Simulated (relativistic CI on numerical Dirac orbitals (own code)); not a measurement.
Electric-dipole transitions in Cn86+

These numbers are calculated, not measured: Dirac-Coulomb-Breit CI, orbitals from a KLI potential per configuration, model QED (radiative potential, 1s self-energy scaled to tabulated hydrogen-like ionisation energies up to Z = 110 and extrapolated), unscaled Slater integrals (own radial code, finite nucleus).

Configuration list (outside the closed core [Ne]): 3s²3p⁶3d⁸, 3s²3p⁵3d⁹, 3s²3p⁴3d¹⁰, 3s3p⁶3d⁹, 3p⁶3d¹⁰, 3s²3p⁶3d⁷4s, 3s3p⁵3d¹⁰, 3s²3p⁶3d⁷4p, 3s²3p⁶3d⁷4d, 3s²3p⁴3d⁹4s, 3s²3p⁵3d⁸4s, 3s²3p⁶3d⁷4f, 3s²3p⁶3d⁶4s², 3s²3p⁴3d⁹4p, 3s²3p⁵3d⁸4p, 3s²3p⁶3d⁶4s4p, 3s²3p⁴3d⁹4d, 3s²3p⁶3d⁶4s4d, 3s3p⁵3d⁹4s, 3s²3p⁶3d⁷5s, 3s²3p⁵3d⁸4d, 3s²3p⁶3d⁶4p², 3s²3p⁵3d⁷4s², 3s²3p⁵3d⁸4f, 3s²3p⁶3d⁷5p, 3s²3p⁶3d⁶4p4d, 3s3p⁵3d⁹4p, 3s3p⁶3d⁸4s, 3s²3p⁵3d⁷4s4p, 3s²3p⁶3d⁷5d, 3s²3p⁶3d⁷5f, 3s²3p⁶3d⁷5g, 3s3p⁵3d⁹4d, 3s²3p⁴3d⁸4s², 3s3p⁶3d⁸4p, 3p⁶3d⁹4s. Levels of other configurations are missing.

```tsv
λ vac (Å)	Lower	Upper	A (s⁻¹)	E lower (eV)	E upper (eV)
2.0195	3s²3p⁶3d⁸ ³F4 [1]	3s²3p⁶3d⁷4f ³G°5 [340]	1.64e+15	0.00	6139.35
2.0228	3s²3p⁶3d⁸ ¹D2 [2]	3s²3p⁶3d⁷4f ³D°3 [342]	1.84e+15	16.74	6145.98
2.0242	3s²3p⁶3d⁸ ³F4 [1]	3s²3p⁶3d⁷4f ³F°4 [334]	7.77e+14	0.00	6124.96
2.0257	3s²3p⁶3d⁸ ³F4 [1]	3s²3p⁶3d⁷4f ³G°5 [333]	4.16e+14	0.00	6120.52
2.0283	3s²3p⁶3d⁸ ¹D2 [2]	3s²3p⁶3d⁷4f ¹D°2 [337]	7.63e+14	16.74	6129.48
2.0286	3s²3p⁶3d⁸ ³F4 [1]	3s²3p⁶3d⁷4f ³F°4 [329]	7.55e+14	0.00	6111.86
2.0296	3s²3p⁶3d⁸ ¹S0 [3]	3s²3p⁶3d⁷4f ³D°1 [344]	1.54e+15	54.74	6163.47
2.0319	3s²3p⁶3d⁸ ¹D2 [2]	3s²3p⁶3d⁷4f ³D°2 [332]	4.32e+14	16.74	6118.58
2.0332	3s²3p⁶3d⁸ ¹D2 [2]	3s²3p⁶3d⁷4f ³P°1 [330]	1.06e+15	16.74	6114.63
2.0352	3s²3p⁶3d⁸ ³F4 [1]	3s²3p⁶3d⁷4f ³D°3 [318]	5.67e+14	0.00	6091.93
2.3552	3s²3p⁶3d⁸ ¹G4 [6]	3s²3p⁵3d⁸4s ³F°3 [197]	1.78e+14	499.84	5764.07
2.3562	3s²3p⁶3d⁸ ³F4 [1]	3s²3p⁵3d⁸4s ³D°3 [104]	1.76e+14	0.00	5262.15
2.3596	3s²3p⁶3d⁸ ³F4 [1]	3s²3p⁵3d⁸4s ³F°4 [101]	9.73e+13	0.00	5254.46
2.3665	3s²3p⁶3d⁸ ¹G4 [6]	3s²3p⁵3d⁸4s ¹G°4 [188]	2.31e+14	499.84	5739.06
2.3670	3s²3p⁶3d⁸ ³F2 [8]	3s²3p⁵3d⁸4s ³G°3 [352]	2.67e+14	967.15	6205.16
2.3757	3s²3p⁶3d⁸ ³F4 [1]	3s²3p⁵3d⁸4s ³F°4 [97]	1.92e+14	0.00	5218.91
2.3793	3s²3p⁶3d⁸ ¹G4 [6]	3s²3p⁵3d⁸4s ¹H°5 [178]	2.15e+14	499.84	5710.88
2.3805	3s²3p⁶3d⁸ ³F4 [1]	3s²3p⁵3d⁸4s ⁵F°5 [95]	7.08e+13	0.00	5208.30
2.3815	3s²3p⁶3d⁸ ³F3 [4]	3s²3p⁵3d⁸4s ³G°4 [168]	1.58e+14	477.43	5683.64
2.3864	3s²3p⁶3d⁸ ¹D2 [2]	3s²3p⁵3d⁸4s ³D°3 [96]	1.55e+14	16.74	5212.22
2.3888	3s²3p⁶3d⁸ ³F4 [1]	3s²3p⁵3d⁸4s ³G°5 [91]	1.81e+14	0.00	5190.17
2.5862	3s²3p⁶3d⁸ ³F4 [1]	3s²3p⁶3d⁷4p ³G°5 [65]	8.77e+13	0.00	4794.00
2.5937	3s²3p⁶3d⁸ ³F4 [1]	3s²3p⁶3d⁷4p ³F°4 [59]	7.06e+13	0.00	4780.26
3.6085	3s²3p⁵3d⁹ ³F°3 [15]	3s²3p⁴3d¹⁰ ¹D2 [79]	2.31e+14	1636.18	5072.07
3.6222	3s²3p⁶3d⁸ ¹G4 [6]	3s²3p⁵3d⁹ ³F°3 [21]	1.58e+14	499.84	3922.71
3.8168	3s²3p⁵3d⁹ ³F°4 [10]	3s3p⁶3d⁹ ³D3 [35]	1.72e+14	1118.51	4366.90
9.5613	3s²3p⁶3d⁷4p ³F°4 [28]	3s²3p⁶3d⁷4d ³D3 [157]	4.22e+13	4286.97	5583.69
9.5903	3s²3p⁶3d⁷4p ³F°4 [28]	3s²3p⁶3d⁷4d ³F4 [156]	2.60e+13	4286.97	5579.78
9.6237	3s²3p⁶3d⁷4p ³G°5 [29]	3s²3p⁶3d⁷4d ³G5 [155]	2.19e+13	4289.12	5577.45
9.6268	3s²3p⁶3d⁷4p ³F°3 [33]	3s²3p⁶3d⁷4d ³G4 [162]	3.15e+13	4327.76	5615.67
9.6324	3s²3p⁶3d⁷4p ³D°2 [31]	3s²3p⁶3d⁷4d ³F3 [158]	3.12e+13	4312.92	5600.08
9.6463	3s²3p⁶3d⁷4p ³G°5 [29]	3s²3p⁶3d⁷4d ³H6 [154]	3.06e+13	4289.12	5574.42
9.6524	3s²3p⁶3d⁷4p ³I°5 [58]	3s²3p⁶3d⁷4d ³K6 [297]	2.97e+13	4776.85	6061.34
9.6784	3s²3p⁶3d⁷4p ³I°6 [62]	3s²3p⁶3d⁷4d ³K7 [301]	3.01e+13	4788.76	6069.81
10.047	3s²3p⁶3d⁷4s ³F4 [23]	3s²3p⁶3d⁷4p ³D°3 [123]	3.91e+13	4096.51	5330.59
10.079	3s²3p⁶3d⁷4s ³F4 [23]	3s²3p⁶3d⁷4p ³F°4 [122]	2.40e+13	4096.51	5326.62
10.088	3s²3p⁶3d⁷4s ¹H5 [46]	3s²3p⁶3d⁷4p ¹G°4 [230]	3.54e+13	4596.72	5825.71
10.110	3s²3p⁶3d⁷4s ⁵F5 [22]	3s²3p⁶3d⁷4p ³G°5 [119]	2.11e+13	4089.59	5315.95
10.125	3s²3p⁶3d⁷4s ³P2 [24]	3s²3p⁶3d⁷4p ³D°3 [124]	2.77e+13	4116.12	5340.67
10.140	3s²3p⁶3d⁷4s ³D3 [26]	3s²3p⁶3d⁷4p ³F°4 [128]	2.93e+13	4129.88	5352.63
10.154	3s²3p⁶3d⁷4s ⁵F4 [38]	3s²3p⁶3d⁷4p ⁵G°5 [206]	2.73e+13	4571.45	5792.44
10.156	3s²3p⁶3d⁷4s ⁵F5 [22]	3s²3p⁶3d⁷4p ⁵G°6 [118]	2.79e+13	4089.59	5310.41
10.166	3s²3p⁶3d⁷4s ⁵F5 [40]	3s²3p⁶3d⁷4p ⁵G°6 [209]	2.72e+13	4579.41	5799.02
10.190	3s²3p⁶3d⁷4s ³H6 [44]	3s²3p⁶3d⁷4p ³I°7 [218]	2.72e+13	4592.31	5809.03
10.656	3s²3p⁶3d⁸ ³F4 [1]	3s²3p⁵3d⁹ ³D°3 [12]	1.27e+13	0.00	1163.53
```

Terms are leading LS components. Brackets give the number of a level in order of energy, since labels repeat. The list gives strong lines, with weight on those to low levels, without lines whose two gauges differ by over a factor of 2.5, among the lowest 400 of 7894 levels, so that lines to higher ones, which can be the strongest, are missing. Levels whose partners in the same complex of configurations lie outside the list can be far off, and so can their lines. Rates are taken at the computed energies, electric ones in the length gauge.

At this charge energies of transitions that change n are usually good to better than 1 %, and those within a shell (Δn = 0) to a few per cent.

LS names give the leading component of a level, which can be under half, so a name can repeat, a term be missing and a line seem to break the LS rules.

The run behind this took 8.5 s of wall time on one thread (processor not recorded).
